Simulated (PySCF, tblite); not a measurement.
Isomers of C5H12OSi2. All values are computed: GFN2-xTB (tblite) harmonic vibrations without scaling, gas phase. The method is semi-empirical: single wavenumbers can be off by several per cent or more. Modes of hydrogen on silicon can be 10 to 20 % off. One conformer each.

Electronic energies: PBE0/pcSseg-1 single points on the GFN2-xTB geometries (PySCF, gas phase).

```
                           SMILES  electronic energy, lowest = 0 (kJ/mol)
              CC#C[SiH2][SiH2]COC                                   348.7
C[SiH2][C@@H]1CC(=O)[C@@H]1[SiH3]                                   204.7
         C=C(C=O)[Si@H]([SiH3])CC                                   215.5
  CC(=O)[C@@H]1C[Si@@H](C)[SiH2]1                                   149.4
            CC#C[Si@H](C)O[SiH2]C                                     0.0
     C=C[C@@H]1C[Si@H](O)C[SiH2]1                                    33.3
```

Question: How do GFN2-xTB zero-point energies change the relative energies?

Answer: 
```csv
SMILES,ZPE (kJ/mol),of it from modes above 1550 cm⁻¹,electronic (kJ/mol),"with ZPE, lowest = 0 (kJ/mol)",lowest mode (cm⁻¹),rings
CC#C[Si@H](C)O[SiH2]C,390.7,216.7,0.0,0.0,13,0
C=C[C@@H]1C[Si@H](O)C[SiH2]1,399.5,216.4,33.3,42.1,46,1
CC(=O)[C@@H]1C[Si@@H](C)[SiH2]1,398.6,212.1,149.4,157.3,64,1
C[SiH2][C@@H]1CC(=O)[C@@H]1[SiH3],385.3,203.9,204.7,199.4,43,1
C=C(C=O)[Si@H]([SiH3])CC,387.3,215.7,215.5,212.0,22,0
CC#C[SiH2][SiH2]COC,384.7,206.9,348.7,342.7,11i,0
```

The zero-point energies span 14.8 kJ/mol, from `CC#C[SiH2][SiH2]COC` to `C=C[C@@H]1C[Si@H](O)C[SiH2]1`. Slightly imaginary modes are left out of the zero-point energy: `CC#C[SiH2][SiH2]COC` 11.3i, 9.1i cm⁻¹. The order is unchanged.

Question: And how do the electronic energies of GFN2-xTB itself compare?

Answer: `CC#C[Si@H](C)O[SiH2]C` 0.0; `C=C[C@@H]1C[Si@H](O)C[SiH2]1` 98.0; `CC(=O)[C@@H]1C[Si@@H](C)[SiH2]1` 217.2; `C[SiH2][C@@H]1CC(=O)[C@@H]1[SiH3]` 182.6; `C=C(C=O)[Si@H]([SiH3])CC` 288.6; `CC#C[SiH2][SiH2]COC` 339.3 kJ/mol, lowest = 0. Against the energies above, taken from the same isomer `CC#C[Si@H](C)O[SiH2]C`, the largest difference is 73.1 kJ/mol.

Question: What do entropy and thermal enthalpy add at 298.15 K and 1 bar (rigid rotor, harmonic oscillator, one conformer each)?

Answer: 
| SMILES | point group | symmetry number | S (J/(mol K)) | H − H(0) (kJ/mol) | ZPE + H − H(0) − TS (kJ/mol) |
| --- | --- | --- | --- | --- | --- |
| C=C[C@@H]1C[Si@H](O)C[SiH2]1 | C1 | 1 | 427.6 | 31.40 | 303.4 |
| CC(=O)[C@@H]1C[Si@@H](C)[SiH2]1 | C1 | 1 | 438.6 | 33.18 | 301.0 |
| C[SiH2][C@@H]1CC(=O)[C@@H]1[SiH3] | C1 | 1 | 444.0 | 32.85 | 285.8 |

Not tabulated: `CC#C[Si@H](C)O[SiH2]C` (lowest mode only 13 cm⁻¹); `C=C(C=O)[Si@H]([SiH3])CC` (lowest mode only 22 cm⁻¹); `CC#C[SiH2][SiH2]COC` (lowest mode only 11i cm⁻¹).

Wall time of the runs with 20 atoms in the input: PBE0/pcSseg-1 NMR shielding in PySCF (6 runs), 30 s to 2.9 min each. They ran on one thread of various Arm Neoverse and Intel Xeon processors. The hosts were shared, so the times are rough.
